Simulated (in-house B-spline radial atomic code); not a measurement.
Spin-orbit splittings of orbital energies (j = l + 1/2 less j = l - 1/2) and ratios of mean radii (lower j over upper j) along the 38-electron series, configuration [Kr] 4d2. Computed with an all-electron radial atomic-structure program (B-spline basis): Dirac-Hartree-Fock, average of the configuration, finite nuclei.

For ions that NIST doesn't list, the configuration is carried over from the isoelectronic series.

```csv
ion,Z,splitting of 3d (eV),radius ratio of 3d,splitting of 4p (eV),radius ratio of 4p,splitting of 2p (eV),radius ratio of 2p
No64+,102,303.53,0.9541,539,0.89599,6502.39,0.76628
Lr65+,103,317.71,0.95314,570.03,0.89326,6847.27,0.76042
Rf66+,104,332.4,0.95217,602.7,0.89046,7209.7,0.75443
Db67+,105,347.61,0.95118,637.08,0.88759,7590.51,0.74831
Sg68+,106,363.35,0.95019,673.26,0.88464,7990.74,0.74205
Bh69+,107,?,?,?,?,?,?
Hs70+,108,396.46,0.94817,751.47,0.87849,8854.1,0.7291
Mt71+,109,413.86,0.94714,793.67,0.87529,9319.24,0.7224
Ds72+,110,431.85,0.9461,838.12,0.87201,9808.84,0.71555
Rg73+,111,?,?,?,?,?,?
Cn74+,112,469.62,0.94398,934.34,0.86515,10867.6,0.70135
Fl76+,114,509.89,0.94182,1041.21,0.85789,12043.1,0.68646
Mc77+,115,531,0.94072,1099.09,0.85409,12679.7,0.67874
Lv78+,116,?,?,?,?,?,?
Ts79+,117,575.22,0.93849,1224.55,0.84616,14060.9,0.66272
Og80+,118,598.37,0.93736,1292.58,0.842,14810.8,0.6544
```

Question: Fill in the row of Bh69+.

Answer: splitting of 3d (eV): 379.62; radius ratio of 3d: 0.94918; splitting of 4p (eV): 711.36; radius ratio of 4p: 0.8816; splitting of 2p (eV): 8411.51; radius ratio of 2p: 0.73565.

Question: Fill in the row of Rg73+.

Answer: splitting of 3d (eV): 450.43; radius ratio of 3d: 0.94505; splitting of 4p (eV): 884.98; radius ratio of 4p: 0.86863; splitting of 2p (eV): 10324.6; radius ratio of 2p: 0.70853.

Question: Fill in the row of Lv78+.

Answer: splitting of 3d (eV): 552.77; radius ratio of 3d: 0.93961; splitting of 4p (eV): 1160.11; radius ratio of 4p: 0.85018; splitting of 2p (eV): 13351.3; radius ratio of 2p: 0.67083.

Question: With what power of Z does the column «splitting of 4p (eV)» change over this range?

Answer: A fit of the logarithm of its size against log Z from Z = 102 to 118 has slope 6.00. An unscreened hydrogenic electron would give 4 at low Z; screening makes the apparent power larger near the neutral end, and relativity raises it again at high Z.

Timing: 16 timed runs behind this needed 0.44 to 0.92 s of wall time each (median 0.7 s), on one thread (processor not recorded).
